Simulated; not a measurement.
The same substitution along the group O, S, Se, Te.

Computed with an electronic-structure code on PBE0-D4/def2-TZVP structures; ΔE is electronic, products minus reactants. CCSD(T)/CBS is the MP2 limit (def2-TZVPP, def2-QZVPP) plus CCSD(T) − MP2 in def2-TZVPP, frozen cores. This one scheme is used for every species. Functionals use def2-TZVPP. B3LYP here is the variant with VWN-RPA as its local correlation; programs differ in this. Elements past krypton have def2 core potentials. For Se, Te outer-core shells are correlated without core-valence functions, which leaves a few kJ/mol of doubt a bond. Scalar relativity is left out up to krypton. One conformer a species, not always the lowest.

```tsv
reaction	PBE-D4 (kJ/mol)	B3LYP-D4 (kJ/mol)	CCSD/CBS(def2) (kJ/mol)
`CCO` + `C=N` → `C=NCO` + CH₄	-13	-12	-6
`CCS` + `C=N` → `C=NCS` + CH₄	-1	0	9
`CC[SeH]` + `C=N` → `C=NC[SeH]` + CH₄	0	1	11
`CC[TeH]` + `C=N` → `C=NC[TeH]` + CH₄	-15	-9	5
```

(1) Give the CCSD(T)/CBS values in the same order. (Best estimate.)

Largest T1 diagnostic: 0.012, for `C=NC[TeH]`.

Answers

(1) The calculation gave: -7, 7, 8, 1 kJ/mol.

Wall-clock times of runs on species here (5 to 9 atoms): PBE-D4/def2-TZVPP single point (10 runs), 0.3 to 3.4 s each; PBE0-D4/def2-TZVP vibrational analysis (9 runs), 1.7 s to 2.3 min each. They ran on 2 to 4 threads of various Arm Neoverse and Intel Xeon processors (where recorded). Some hosts were shared, and the program was a development build.
